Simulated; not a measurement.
CH$_{5}$AlF$_{2}$S, closed shell: at the end structure of a reaction step.

Input (in.yaml):

```yaml
crystal:
  periodic: [false, false, false]
  atoms:
    - {symbol: Al, position_ang: [-0.255446, -0.833941, -0.441493]}
    - {symbol: S, position_ang: [2.152599, 0.006287, -0.344348]}
    - {symbol: F, position_ang: [-0.359552, -0.567862, -2.081967]}
    - {symbol: F, position_ang: [0.059051, -2.401388, 0.000575]}
    - {symbol: H, position_ang: [1.948206, 1.057353, 0.467982]}
    - {symbol: C, position_ang: [-1.226740, 0.323946, 0.775776]}
    - {symbol: H, position_ang: [1.994978, 0.745093, -1.456564]}
    - {symbol: H, position_ang: [-2.284390, 0.044805, 0.813356]}
    - {symbol: H, position_ang: [-0.844113, 0.252790, 1.798232]}
    - {symbol: H, position_ang: [-1.184495, 1.372817, 0.468449]}
basis:
  gaussian: {orbitals: def2-SVP}
correlation: {method: ccsd_t}
```

Launched with

```bash
dft run in.yaml --threads 4 --pin off --events-out ev --progress --plain --max-ram 9574MiB
```

Output of the program:

```
Functional definition: HF
  name "HF"
  cite "Fock, Z. Phys. 61, 126 (1930) doi:10.1007/BF01340294"
  parent pbe
  exchange = exact_x
  correlation = 0
979 factors; integrals over basis functions are off by at most 1.4e-3 eV
mean field evaluation 1: about -23911.6177 eV, gradient 4.4e1 eV
mean field evaluation 2: about -23911.6634 eV, gradient 4.4e1 eV
mean field evaluation 4: about -23915.8281 eV, gradient 3.0e0 eV
mean field evaluation 8: about -23915.8747 eV, gradient 2.2e-1 eV
mean field evaluation 16: about -23915.7649 eV, gradient 2.9e0 eV
mean field -23915.87492080 eV, -878.8921925772 hartree, gradient 9.5e-6 eV, S^2 0.000000; 0 other end points of the search recorded, 0 dependent functions left out
13 core orbitals not correlated: weight in the atoms' cores, before any rotation towards them, 1.000 or more for the frozen orbitals, at most 0.000 for the correlated occupied ones
reference -23915.87492080 eV, -878.8921925772 hartree; 16, 16 occupied and 74, 74 virtual orbitals, 979 factors
second order -19.78019543 eV of doubles, -0.00000000 eV of singles
cycle   1  -20.44574547 eV  change   -6.7e-1 eV  update   9.7e-2
cycle   2  -20.87380800 eV  change   -4.3e-1 eV  update   2.8e-2
cycle   3  -20.99412136 eV  change   -1.2e-1 eV  update   1.5e-2
cycle   4  -20.99249525 eV  change    1.6e-3 eV  update   2.7e-3
cycle   5  -20.99106582 eV  change    1.4e-3 eV  update   1.0e-3
cycle   6  -20.99101965 eV  change    4.6e-5 eV  update   2.9e-4
cycle   7  -20.99093755 eV  change    8.2e-5 eV  update   9.8e-5
cycle   8  -20.99090341 eV  change    3.4e-5 eV  update   3.2e-5
perturbative correction -0.39054725 eV, -0.0143523466 hartree
Total energy: -23937.25637145 eV, -879.6779463958 hartree
```

The lines “mean field evaluation” count trial sets of orbitals through the whole run, from several starts and some on an approximate energy, so they need not fall steadily or lie above the final value.

Hardware: 4 CPU threads of an Arm Neoverse V1, shared host. Wall time about 4.1 s.
